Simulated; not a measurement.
`CB(O)[SiH2][SiH3]` + `CBCF` → `CB([SiH3])CF` + `CB(O)[SiH3]`  (formal exchange of groups at the Si–Si bond)

Isolated molecules relaxed with PBE0-D4/def2-TZVP; ΔE leaves out vibrations. CCSD(T)/CBS adds triple-zeta CCSD(T) − MP2 to the extrapolated MP2 energy (def2 sets, frozen cores). One conformer a species, not always the lowest.

| species | CCSD(T)/def2-TZVPP energy (Eh) |
| --- | --- |
| `CB(O)[SiH2][SiH3]` | -721.51494 |
| `CBCF` | -204.18331 |
| `CB([SiH3])CF` | -494.43233 |
| `CB(O)[SiH3]` | -431.25731 |

Problem. Work out ΔE.

Solution. ΔE = (-494.43233) + (-431.25731) − (-721.51494) − (-204.18331) = 0.00861 Eh = +22.6 kJ/mol. CCSD(T)/CBS gives +23.4 kJ/mol.

Largest T1 diagnostic among the species: 0.014.

Wall times of runs on species here: CCSD(T)/def2-TZVPP single point (4 runs), 57 s to 7.2 min each. They ran on 2 to 4 threads of various Arm Neoverse and Intel Xeon processors. Shared hosts; development build.
